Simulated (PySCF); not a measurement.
**Basis-set dependence of population analyses: `F/C=C/CC(F)F`**

Species: C4H5F3.
Numbering: `[F:1]/[CH:2]=[CH:3]/[CH2:4][CH:5]([F:6])[F:7]` (hydrogens: H8 on C2; H9 on C3; H10, H11 on C4; H12 on C5)

PBE0 throughout (PySCF), one geometry, spherical d and f functions. Geometry: PBE0-D3(BJ)/def2-SVP, one conformer, isolated molecule. Atoms taken as equivalent share a column and are averaged. The first 7 of 10 kinds of atom are listed.

Mulliken charges (e):

```
        basis  functions      F1      C2      C3      C4      C5   F6/F7      H8
       STO-3G         40  -0.066  +0.020  -0.122  -0.171  +0.158  -0.117  +0.081
        6-31G         73  -0.309  +0.154  -0.147  -0.461  +0.443  -0.312  +0.171
     pcSseg-0         73  -0.348  +0.188  -0.282  -0.632  +0.526  -0.363  +0.234
       6-31G*        108  -0.295  +0.181  -0.194  -0.477  +0.528  -0.320  +0.162
      cc-pVDZ        123  -0.166  +0.190  -0.121  -0.080  +0.379  -0.205  +0.026
     def2-SVP        123  -0.203  +0.198  -0.134  -0.074  +0.425  -0.233  +0.036
  aug-cc-pVDZ        206  -0.466  +0.533  +0.961  +0.196  +1.226  -0.466  -0.349
6-311+G(2d,p)        219  -0.264  +0.036  +0.098  -0.411  +0.339  -0.261  +0.127
    def2-TZVP        247  -0.178  +0.069  -0.173  -0.177  +0.270  -0.193  +0.110
      cc-pVTZ        280  -0.158  +0.105  -0.184  -0.194  +0.345  -0.192  +0.088
     IGLO-III        295  -0.232  +0.138  -0.076  -0.237  +0.332  -0.234  +0.076
     pcSseg-2        322  -0.248  +0.246  -0.170  +0.003  +0.512  -0.272  +0.029
```

IAO charges (e):

| basis | functions | F1 | C2 | C3 | C4 | C5 | F6/F7 | H8 |
| --- | --- | --- | --- | --- | --- | --- | --- | --- |
| STO-3G | 40 | -0.081 | +0.020 | -0.204 | -0.296 | +0.191 | -0.143 | +0.122 |
| 6-31G | 73 | -0.243 | +0.120 | -0.202 | -0.300 | +0.397 | -0.286 | +0.152 |
| pcSseg-0 | 73 | -0.231 | +0.127 | -0.210 | -0.310 | +0.401 | -0.280 | +0.146 |
| 6-31G* | 108 | -0.251 | +0.154 | -0.208 | -0.288 | +0.455 | -0.299 | +0.140 |
| cc-pVDZ | 123 | -0.252 | +0.151 | -0.210 | -0.289 | +0.452 | -0.299 | +0.142 |
| def2-SVP | 123 | -0.252 | +0.154 | -0.205 | -0.284 | +0.454 | -0.300 | +0.138 |
| aug-cc-pVDZ | 206 | -0.267 | +0.150 | -0.208 | -0.291 | +0.455 | -0.309 | +0.149 |
| 6-311+G(2d,p) | 219 | -0.268 | +0.151 | -0.208 | -0.292 | +0.454 | -0.310 | +0.149 |
| def2-TZVP | 247 | -0.267 | +0.155 | -0.209 | -0.293 | +0.462 | -0.310 | +0.147 |
| cc-pVTZ | 280 | -0.264 | +0.154 | -0.210 | -0.294 | +0.461 | -0.309 | +0.147 |
| IGLO-III | 295 | -0.268 | +0.152 | -0.209 | -0.294 | +0.457 | -0.310 | +0.149 |
| pcSseg-2 | 322 | -0.267 | +0.154 | -0.209 | -0.294 | +0.461 | -0.311 | +0.148 |

Hirshfeld charges (e):

```csv
basis,functions,F1,C2,C3,C4,C5,F6/F7,H8
STO-3G,40,-0.021,+0.034,-0.077,-0.022,+0.163,-0.086,+0.025
6-31G,73,-0.089,+0.039,-0.073,-0.063,+0.157,-0.117,+0.058
pcSseg-0,73,-0.078,+0.044,-0.075,-0.068,+0.156,-0.111,+0.055
6-31G*,108,-0.078,+0.038,-0.076,-0.066,+0.149,-0.107,+0.056
cc-pVDZ,123,-0.068,+0.035,-0.079,-0.079,+0.141,-0.097,+0.053
def2-SVP,123,-0.075,+0.040,-0.078,-0.080,+0.147,-0.102,+0.054
aug-cc-pVDZ,206,-0.084,+0.038,-0.081,-0.091,+0.142,-0.104,+0.059
"6-311+G(2d,p)",219,-0.087,+0.040,-0.081,-0.086,+0.144,-0.107,+0.060
def2-TZVP,247,-0.083,+0.039,-0.080,-0.086,+0.142,-0.104,+0.059
cc-pVTZ,280,-0.079,+0.038,-0.080,-0.086,+0.141,-0.101,+0.057
IGLO-III,295,-0.085,+0.039,-0.080,-0.090,+0.142,-0.104,+0.059
pcSseg-2,322,-0.085,+0.040,-0.080,-0.089,+0.141,-0.104,+0.059
```

**Question.** Which scheme is steadiest as the basis changes?

**Answer.** Largest range over the bases for any column: Hirshfeld 0.07 e, IAO 0.27 e, Mulliken 1.24 e. Hirshfeld charges move least and Mulliken charges most, counted in e. Without the minimal STO-3G basis the ranges are Hirshfeld 0.03, IAO 0.07, Mulliken 1.24 e.

**Question.** How much do the charges still move between the two largest bases, IGLO-III and pcSseg-2?

**Answer.** At most, over all atoms: Mulliken 0.240 e, IAO 0.004 e, Hirshfeld 0.001 e.

**Question.** What do the same runs give for the total energy, the frontier levels and the dipole moment?

**Answer.** 
```json
{"basis": "STO-3G", "energy (Eh)": "-448.2755", "HOMO (eV)": "-4.50", "LUMO (eV)": "3.72", "μ (D)": "1.43"}
{"basis": "6-31G", "energy (Eh)": "-454.3468", "HOMO (eV)": "-7.40", "LUMO (eV)": "0.47", "μ (D)": "3.20"}
{"basis": "pcSseg-0", "energy (Eh)": "-453.4165", "HOMO (eV)": "-7.62", "LUMO (eV)": "0.25", "μ (D)": "3.30"}
{"basis": "6-31G*", "energy (Eh)": "-454.4505", "HOMO (eV)": "-7.16", "LUMO (eV)": "0.70", "μ (D)": "2.53"}
{"basis": "cc-pVDZ", "energy (Eh)": "-454.4877", "HOMO (eV)": "-7.31", "LUMO (eV)": "0.45", "μ (D)": "2.62"}
{"basis": "def2-SVP", "energy (Eh)": "-454.1227", "HOMO (eV)": "-7.42", "LUMO (eV)": "0.35", "μ (D)": "2.75"}
{"basis": "aug-cc-pVDZ", "energy (Eh)": "-454.5263", "HOMO (eV)": "-7.54", "LUMO (eV)": "-0.24", "μ (D)": "2.85"}
{"basis": "6-311+G(2d,p)", "energy (Eh)": "-454.6118", "HOMO (eV)": "-7.57", "LUMO (eV)": "-0.11", "μ (D)": "2.91"}
{"basis": "def2-TZVP", "energy (Eh)": "-454.6569", "HOMO (eV)": "-7.52", "LUMO (eV)": "0.14", "μ (D)": "2.78"}
{"basis": "cc-pVTZ", "energy (Eh)": "-454.6348", "HOMO (eV)": "-7.47", "LUMO (eV)": "0.22", "μ (D)": "2.72"}
{"basis": "IGLO-III", "energy (Eh)": "-454.6648", "HOMO (eV)": "-7.55", "LUMO (eV)": "0.02", "μ (D)": "2.84"}
{"basis": "pcSseg-2", "energy (Eh)": "-454.6550", "HOMO (eV)": "-7.56", "LUMO (eV)": "0.01", "μ (D)": "2.88"}
```

The dipole is fixed by the density alone, so its range of 1.87 D shows that the density itself changes with the basis, not only its division among atoms.

Cost: 12 timed runs behind this (inputs of 12 atoms) took 3 to 45 s of wall time each (median 15 s), on one thread of Arm Neoverse V1 or Arm Neoverse V2. Of these: PBE0/STO-3G NMR shielding, 3 s; PBE0/6-31G NMR shielding, 5.7 s; PBE0/def2-SVP NMR shielding, 8.7 s; PBE0/aug-cc-pVDZ NMR shielding, 21 s; PBE0/cc-pVTZ NMR shielding, 32 s; PBE0/pcSseg-2 NMR shielding, 45 s. The times give a sense of scale, and aren't a controlled comparison. The hosts were shared, so the times are rough.
